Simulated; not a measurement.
C4H9BO2, singlet, at a GFN2-xTB geometry; B2PLYP/6-31G.

Here is a job for the program.
Input:
```yaml
crystal:
  periodic: [false, false, false]
  atoms:
    - {symbol: C, position_ang: [2.89767737, 0.66343032, 0.25323009]}
    - {symbol: B, position_ang: [1.42353474, 0.18783267, -0.02006234]}
    - {symbol: C, position_ang: [0.22904389, 0.52413886, -1.02558385]}
    - {symbol: C, position_ang: [-0.43392485, -0.59702124, -0.19768611]}
    - {symbol: C, position_ang: [-1.66262613, -0.19346203, 0.61246294]}
    - {symbol: O, position_ang: [-2.79302405, -0.01239695, -0.20203602]}
    - {symbol: O, position_ang: [0.71745616, -0.77765823, 0.63561987]}
    - {symbol: H, position_ang: [3.34612797, 0.13469948, 1.08892452]}
    - {symbol: H, position_ang: [2.93309172, 1.72883757, 0.46981772]}
    - {symbol: H, position_ang: [3.52606954, 0.50559648, -0.62061080]}
    - {symbol: H, position_ang: [-0.26921341, 1.48746581, -0.93267690]}
    - {symbol: H, position_ang: [0.33639606, 0.29312478, -2.08232602]}
    - {symbol: H, position_ang: [-0.63969279, -1.51490850, -0.75789737]}
    - {symbol: H, position_ang: [-1.91793102, -0.98584673, 1.31954273]}
    - {symbol: H, position_ang: [-1.43132505, 0.71995081, 1.18114339]}
    - {symbol: H, position_ang: [-2.57767502, 0.62984269, -0.88881476]}
basis:
  gaussian:
    orbitals: 6-31G
hamiltonian:
  xc: {name: B2PLYP}
```

Q: Write the output that the program gives for this input, abridged.

A: 
```
Functional definition: B2PLYP
1072 factors; integrals over basis functions are off by at most 2.2e-4 eV
mean field evaluation 1: about -9038.2361 eV, gradient 5.2e1 eV
mean field evaluation 2: about -9038.2111 eV, gradient 5.2e1 eV
mean field evaluation 4: about -9043.8551 eV, gradient 6.7e0 eV
mean field evaluation 8: about -9043.9416 eV, gradient 1.1e-1 eV
mean field evaluation 16: about -9043.9416 eV, gradient 1.1e-5 eV
mean field -9043.94160310 eV, -332.3587237102 hartree, gradient 3.6e-6 eV, S^2 0.000000; 0 other end points of the search recorded, 0 dependent functions left out
7 core orbitals not correlated
reference -9043.94173866 eV, -332.3587286918 hartree; 20, 20 occupied and 54, 54 virtual orbitals, 1072 factors
second order -22.03983984 eV of doubles, -0.00000000 eV of singles
Total energy: -9049.89249542 eV, -332.5774149691 hartree
```
